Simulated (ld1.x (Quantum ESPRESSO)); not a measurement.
**Pseudopotential generation for iridium (Ir): TM, PBE, scalar-relativistic.**

ld1.x (Quantum ESPRESSO) 7.5 input, shortened:

```
&input
   title='Ir', zed=77., rel=1, dft='PBE', iswitch=3,
   config='[Xe] 4f14 5d7 6s1.5 6p0'
 /
 &inputp
   pseudotype=2, tm=.true., lloc=0,
   nlcc=.false.
 /
3
6P  2  1   0.00   0.00  2.60  2.60  0.0
5D  3  2   7.00   0.00  1.85  1.85  0.0
6S  1  0   1.50   0.00  1.10  1.10  0.0
 &test
   configts(1)='5d7 6s1.5 6p0'
 /
```

All-electron outer shells of the reference configuration (PBE, scalar-relativistic, ld1.x):

```json
{"shell": "4f", "level (eV)": "-66.19", "outermost node (bohr)": "–", "outermost maximum (bohr)": "0.39"}
{"shell": "5p", "level (eV)": "-58.73", "outermost node (bohr)": "0.54", "outermost maximum (bohr)": "1.01"}
{"shell": "5d", "level (eV)": "-11.11", "outermost node (bohr)": "0.59", "outermost maximum (bohr)": "1.29"}
{"shell": "6s", "level (eV)": "-9.85", "outermost node (bohr)": "1.17", "outermost maximum (bohr)": "2.35"}
{"shell": "6p", "level (eV)": "-4.07", "outermost node (bohr)": "1.39", "outermost maximum (bohr)": "3.22"}
```

(1) Does the generator finish with these settings?

Answers

(1) No. ld1.x (Quantum ESPRESSO) 7.5 stopped with "run_pseudo: Errors in PS-KS equation": the pseudo-atom solver did not find the valence states with the expected number of nodes, which is the usual sign of a ghost state. The 6s radius of 1.10 bohr lies inside the outermost node of the all-electron wave at 1.17 bohr. Before that it printed "Warning: n=3, l=2 expected 0 nodes, found 1".

Run time: the calculation behind this lasted 1.1 s of wall time on one thread (processor not recorded).
